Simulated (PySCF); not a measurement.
Geometry:
```tsv
atom	x (Å)	y (Å)	z (Å)
As1	0.487	0.864	0.939
H2	1.730	0.849	0.062
H3	-0.188	1.923	0.078
C4	-0.352	-0.630	-0.098
F5	-0.307	-0.470	-1.420
F6	-1.635	-0.758	0.249
F7	0.266	-1.778	0.190
```

Geometry: PBE0-D3(BJ)/def2-SVP; GIAO absolute shieldings from PySCF 2.14.0 with density-fitted response routines, gas phase, non-relativistic, averaged over equivalent atoms.

At PBE0/pcSseg-1 (119 basis functions, of the order of 6 core-seconds):
```
   atoms  σ (ppm)
     As1   1621.4
   H2/H3    27.38
      C4     45.6
F5/F6/F7    225.7
```

Q: What do these become at wB97X-D/pcSseg-1?

A: 
```
   atoms  σ at wB97X-D/pcSseg-1  change
     As1                 1598.6   -22.8
   H2/H3                  27.49   +0.11
      C4                   46.8    +1.2
F5/F6/F7                  232.1    +6.4
```

The largest change is at As1 (arsenic bonded to C, 2 H). Cost: 119 basis functions, roughly 7 core-seconds.

Relativistic effects, spin–orbit coupling among them, are left out; they matter for As and for the light atoms bonded to it. The averaged F atoms aren't alike in the static structure (σ from 214 to 231 ppm); the average presumes fast exchange among these sites.
